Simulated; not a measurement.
Consider the redistribution: `O[SiH](Cl)[SiH2]F` + `CB(F)CCl` → `CB(F)[SiH2]F` + `O[SiH](Cl)CCl`.

Program: an electronic-structure code. Geometries: PBE0-D4/def2-TZVP. ΔE: electronic, gas phase. CCSD(T)/CBS adds triple-zeta CCSD(T) − MP2 to the extrapolated MP2 energy (def2 sets, frozen cores). DFT in def2-TZVPP. Each species was taken in one conformer, which may not be the lowest.

`O[SiH](Cl)[SiH2]F`:

Z-matrix (Å, degrees):
```
Si
Cl 1 2.063
Si 1 2.352 2 106.7
O 1 1.638 2 111.1 3 -121.6
H 1 1.480 2 107.7 3 123.0
F 3 1.609 1 106.7 2 -74.8
H 3 1.484 1 112.5 2 44.0
H 3 1.487 1 111.9 2 167.7
H 4 0.959 1 118.1 2 65.6
```

`CB(F)CCl`:

Cartesian coordinates in Å:
```
C 1.277 0.465 -0.336
B 0.162 -0.190 0.530
F 0.412 -0.484 1.804
C -1.280 -0.542 -0.006
Cl -2.128 1.037 0.164
H 1.868 -0.339 -0.795
H 1.969 1.067 0.257
H 0.876 1.068 -1.153
H -1.826 -1.267 0.595
H -1.328 -0.814 -1.060
```

`CB(F)[SiH2]F`:

Z-matrix (Å, degrees):
```
C
B 1 1.554
H 1 1.096 2 110.4
H 1 1.092 2 113.7 3 123.4
H 1 1.097 2 109.3 3 -114.7
F 2 1.332 1 119.7 3 -127.1
Si 2 2.042 1 124.5 3 53.3
F 7 1.610 2 109.4 1 -0.4
H 7 1.489 2 111.9 1 -119.4
H 7 1.489 2 112.0 1 118.7
```

`O[SiH](Cl)CCl`:

Z-matrix (Å, degrees):
```
Si
Cl 1 2.051
C 1 1.876 2 107.3
O 1 1.628 2 111.8 3 -121.4
H 1 1.476 2 108.4 3 120.8
Cl 3 1.787 1 108.7 2 -72.4
H 3 1.091 1 111.2 2 169.6
H 3 1.090 1 112.6 2 47.0
H 4 0.961 1 116.5 2 70.6
```

```csv
level,ΔE (eV)
r2SCAN-D4,0.19
SCS-MP2/def2-TZVPP,0.15
HF/def2-QZVPP,0.19
MP2/CBS(def2),0.14
```

What does CCSD(T)/CBS give? (Estimate.)

The program gave: +0.15 eV. The listed levels differ from it by 0.04, 0.00, 0.04, -0.01 eV.

Largest T1 diagnostic among the species: 0.013.

CCSD(T)/CBS has its own doubt, a few kJ/mol and more with outer-core shells, so smaller differences from it don't rank the levels.

Wall times of runs on species here (9 to 10 atoms): PBE0-D4/def2-TZVPP single point (4 runs), 1.8 to 6 s each; r2SCAN-D4/def2-TZVPP single point (4 runs), 2.3 to 9 s each; MP2/def2-QZVPP single point (4 runs), 14 to 30 s each; PBE0-D4/def2-TZVP relaxation (4 runs), 22 to 74 s each; CCSD(T)/def2-TZVPP single point (4 runs), 69 s to 3.4 min each; PBE0-D4/def2-TZVP vibrational analysis, 93 s. They ran on 4 threads of various Arm Neoverse and Intel Xeon processors. The hosts were shared, so the times are rough. The program was a development build.
